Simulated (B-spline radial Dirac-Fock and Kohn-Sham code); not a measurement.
# Compton profile of Es³⁺

System: the Es³⁺ ion, configuration [Rn] 5f10, inside a Watson sphere of charge -3 and radius 3 Å (a model of the Madelung potential; inside it an electron's potential energy is raised by 14.4 eV).

The run's input, task.json:

```json
{"items": [{
  "Z": 99,
  "q": 3,
  "cfg": [[1, 0, 2], [2, 0, 2], [2, 1, 6], [3, 0, 2], [3, 1, 6], [3, 2, 10], [4, 0, 2], [4, 1, 6], [4, 2, 10], [4, 3, 14], [5, 0, 2], [5, 1, 6], [5, 2, 10], [5, 3, 10], [6, 0, 2], [6, 1, 6]],
  "A": 252,
  "rrms": 5.8505,
  "watson": [-3, 3.0],
  "do": ["scatter"],
  "s": [0.0, 0.1, 0.12, 0.15, 0.18, 0.22, 0.27, 0.34, 0.41, 0.5, 0.62, 0.76, 0.93, 1.13, 1.39, 1.7, 2.09, 2.56, 3.13, 3.84, 4.7, 5.76, 7.05],
  "pz": [0, 0.1, 0.2, 0.3, 0.4, 0.5, 0.6, 0.8, 1.0, 1.2, 1.4, 1.6, 1.8, 2.0, 2.5, 3.0, 4.0, 5.0, 7.0, 10.0, 15.0, 20.0, 30.0, 40.0, 60.0, 100.0],
  "hv_scatter": [2000, 8047.8, 10000, 20000, 100000, 200000, 500000, 1000000]
}]}
```

Run with: `python xray_run.py task.json out`

The computed values come from a radial finite-basis atomic code: the impulse approximation on relativistic Hartree-Fock (Dirac-Fock) wave functions, averaged over the configuration. pz is in atomic units of momentum; subshell profiles are per electron, for a selection of subshells; open shells are spread over both j values by their weights.

| pz | J total | J 5p1/2 | J 5d3/2 | J 6s1/2 | J 6p3/2 |
| --- | --- | --- | --- | --- | --- |
| 0 | 9.519 | 0.133 | 0.123 | 0.481 | 0.384 |
| 0.2 | 9.467 | 0.133 | 0.123 | 0.459 | 0.383 |
| 0.3 | 9.397 | 0.133 | 0.123 | 0.432 | 0.381 |
| 0.4 | 9.292 | 0.133 | 0.123 | 0.398 | 0.375 |
| 0.5 | 9.149 | 0.133 | 0.123 | 0.358 | 0.365 |
| 0.6 | 8.969 | 0.133 | 0.123 | 0.315 | 0.348 |
| 0.8 | 8.507 | 0.132 | 0.123 | 0.229 | 0.299 |
| 1 | 7.967 | 0.131 | 0.123 | 0.155 | 0.234 |
| 1.2 | 7.421 | 0.129 | 0.122 | 0.100 | 0.168 |
| 1.4 | 6.926 | 0.126 | 0.121 | 0.0666 | 0.111 |
| 1.6 | 6.504 | 0.122 | 0.120 | 0.0491 | 0.0693 |
| 1.8 | 6.150 | 0.117 | 0.117 | 0.0421 | 0.0427 |
| 2 | 5.844 | 0.111 | 0.114 | 0.0404 | 0.0280 |
| 2.5 | 5.167 | 0.0927 | 0.101 | 0.0389 | 0.0182 |
| 3 | 4.504 | 0.0716 | 0.0841 | 0.0302 | 0.0178 |
| 4 | 3.319 | 0.0350 | 0.0467 | 0.0106 | 0.0103 |
| 5 | 2.554 | 0.0161 | 0.0207 | 0.00504 | 0.00368 |
| 7 | 1.840 | 0.0105 | 0.00583 | 0.00395 | 0.00183 |
| 10 | 1.199 | 0.00592 | 0.00477 | 0.000816 | 0.000776 |
| 15 | 0.6054 | 0.00113 | 0.000953 | 0.000491 | 0.000199 |
| 20 | 0.3492 | 0.000958 | 0.000405 | 0.000124 | 0.000128 |
| 30 | 0.1431 | 0.000164 | 0.000271 | 5.54e-05 | 1.65e-05 |
| 40 | 0.07002 | 6.31e-05 | 9.40e-05 | 2.40e-05 | 1.35e-05 |
| 60 | 0.02338 | 4.47e-05 | 9.73e-06 | 2.24e-06 | 5.47e-06 |
| 100 | 0.005791 | 8.13e-06 | < 1e-6 | 1.44e-06 | < 1e-6 |

J(0) = 9.519. The 6p3/2 subshell gives the largest part, 16 %.

Mean momentum ⟨p⟩ by subshell (a.u.): 1s1/2 129, 2s1/2 45.8, 2p1/2 59.0, 2p3/2 45.1, 3s1/2 22.4, 3p1/2 26.6, 3p3/2 22.4, 3d3/2 26.9, 3d5/2 25.7, 4s1/2 12.0, 4p1/2 13.6, 4p3/2 11.9, 4d3/2 13.4, 4d5/2 12.9, 4f5/2 14.3, 4f7/2 14.0, 5s1/2 6.19, 5p1/2 6.68, 5p3/2 5.86, 5d3/2 6.02, 5d5/2 5.78, 5f5/2 4.81, 5f7/2 4.67, 6s1/2 2.62, 6p1/2 2.68, 6p3/2 2.22.
